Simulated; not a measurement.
Someone proposes this structure and relaxes it. [GaCl2]+ (intended: SMILES [Cl][Ga+][Cl]), bond Ga1-Cl2 stretched by 0.9 A.

```xyz
3

Ga    -0.2154    -0.0519     0.2010
Cl     1.9204     0.4638    -1.7959
Cl    -1.7050    -0.4119     1.5950
```
Charge +1, spin multiplicity 1.

The numbers are results of PBE-D3(BJ)/def2-TZVP, restricted, not measurements.

After 7 energy evaluations the energy has fallen by 257.7 kJ/mol and the intended bonds are there. Against the start: Newly counted as bonds: Ga1–Cl2 (2.97 → 2.04 Å). The end point (D∞h): minimum.

Final geometry:
Bonds (Å): Ga1–Cl2 2.040, Ga1–Cl3 2.040; angles (°): Cl2–Ga1–Cl3 180.0.

Bonds are judged by distance (1.2 times the sum of covalent radii, 1.32 for bridging hydrogen, 1.5 where pieces are held stiffly; atoms across a flat four-ring of two O, N, S or halogen bridges, and doubly bridged s-block atoms, are not joined).
